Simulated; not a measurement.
Coulomb parameter of the 4f shell of the terbium ion Tb3+ in the model configuration [Xe] 4f7 6s1, as a second difference U = [E(n + 1) + E(n - 1) - 2 E(n)] / (1)^2 with all orbitals relaxed. "Bare": the charge of the atom changes with n. "Screened": the 6s shell takes up the change at fixed total charge, which measures U(4f,4f) + U(6s,6s) - 2 U(4f,6s). All-electron calculation, Dirac Kohn-Sham, PBEsol, spin-unpolarised, spherical densities, point nucleus; open shells are shared between the two j in proportion to 2j + 1. Program: a radial shooting solver on a logarithmic mesh with Libxc functionals. Estimate both.

Answer. U(bare) = 20.313 eV, U(screened by 6s) = 8.547 eV.

Cost: 5 timed runs behind this took 0.17 to 0.18 s of wall time each (median 0.18 s), on one thread (processor not recorded).
